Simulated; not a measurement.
Mean bond length (Å) of eight silicon and germanium compounds: PBE-D3(BJ) beside PBE0-D3(BJ), computed with an electronic-structure code for isolated molecules in the bases named; differences from unrounded values. The eight are the first of their class met in an unordered collection, after screening for sound electronic states; none was chosen by its value. Each level has its own optimised geometry.

| molecule | basis | PBE0-D3(BJ) |
|---|---|---|
| difluoromethyl(fluoro)silane (CH₃F₃Si), SMILES FC([SiH2]F)F | def2-SVP | 1.476 |
| CH8ClNSi2, SMILES Cl[Si@H](C)N[SiH3] | def2-SVP | 1.476 |
| C4H7NSi, SMILES C#CC(=C)[SiH2]N | def2-SVP | 1.324 |
| GeFCl₂Br, SMILES [Ge]([Cl])([F])([Cl])[Br] | def2-SVP | 2.055 |
| CH₈O₂Si₂, SMILES [SiH3][Si](O)(C)O | def2-SVP | 1.440 |
| Si(Cl)(Br)(Me)(NH2) (CH5BrClNSi), SMILES C[Si](N)(Cl)Br | def2-SVP | 1.467 |
| ethenyl silylformate (C3H6O2Si), SMILES O(C(=O)[SiH3])C=C | def2-SVP | 1.357 |
| C₄H₉NSi, SMILES C(#C[SiH2]CN)C | def2-SVP | 1.314 |

Task: Estimate the PBE-D3(BJ) values and say how PBE-D3(BJ) differs from PBE0-D3(BJ) over the set. (An estimate is asked for; the answer gives what the named calculation found.)

Result: 
```tsv
molecule	PBE-D3(BJ)	difference
difluoromethyl(fluoro)silane (CH₃F₃Si), SMILES FC([SiH2]F)F	1.490	0.014
CH8ClNSi2, SMILES Cl[Si@H](C)N[SiH3]	1.487	0.011
C4H7NSi, SMILES C#CC(=C)[SiH2]N	1.334	0.010
GeFCl₂Br, SMILES [Ge]([Cl])([F])([Cl])[Br]	2.078	0.023
CH₈O₂Si₂, SMILES [SiH3][Si](O)(C)O	1.451	0.011
Si(Cl)(Br)(Me)(NH2) (CH5BrClNSi), SMILES C[Si](N)(Cl)Br	1.479	0.012
ethenyl silylformate (C3H6O2Si), SMILES O(C(=O)[SiH3])C=C	1.369	0.011
C₄H₉NSi, SMILES C(#C[SiH2]CN)C	1.323	0.009
```
PBE-D3(BJ) lies below PBE0-D3(BJ) in 0 and above it in 8 of the eight; the mean signed difference is 0.013 and the largest 0.023 Å.
